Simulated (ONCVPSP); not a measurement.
**Pseudopotential generation for iodine (I): ONCV, BLYP, scalar-relativistic.**

iodine, optimised norm-conserving Vanderbilt (ONCV), made with ONCVPSP 4.0.1 (BLYP, scalar-relativistic). Core [Kr], reference 4d10 5s2 5p5. Waves: 5s: rc 1.55 bohr, ncon 4, nbas 7, qcut 5.3 1/bohr, 2 projectors, debl 1.5 Ha; 5p: rc 1.70 bohr, ncon 4, nbas 8, qcut 4 1/bohr, 2 projectors, debl 2.4 Ha; 4d: rc 1.15 bohr, ncon 4, nbas 9, qcut 15.5 1/bohr, local. Local part: the d channel. Core correction: Teter function, fcfact 3, rcfact 1.5.

All-electron outer shells of the reference configuration (BLYP, scalar-relativistic, ld1.x):

| shell | level (eV) | outermost node (bohr) | outermost maximum (bohr) |
| --- | --- | --- | --- |
| 4s | -180.28 | 0.37 | 0.68 |
| 4p | -127.28 | 0.37 | 0.72 |
| 4d | -50.06 | 0.35 | 0.78 |
| 5s | -17.28 | 0.88 | 1.70 |
| 5p | -6.91 | 0.96 | 2.02 |

**Question.** Is a potential produced?

**Answer.** No. ONCVPSP 4.0.1 stopped with "ERROR pspot: first pseudo wave function has node, program will stop": the optimised pseudo-wave of the first projector has a node, so the radial equation cannot be inverted for a potential. It happened in the s channel.

Timing: the ONCVPSP run behind this lasted 0.21 s of wall time on one thread (processor not recorded).
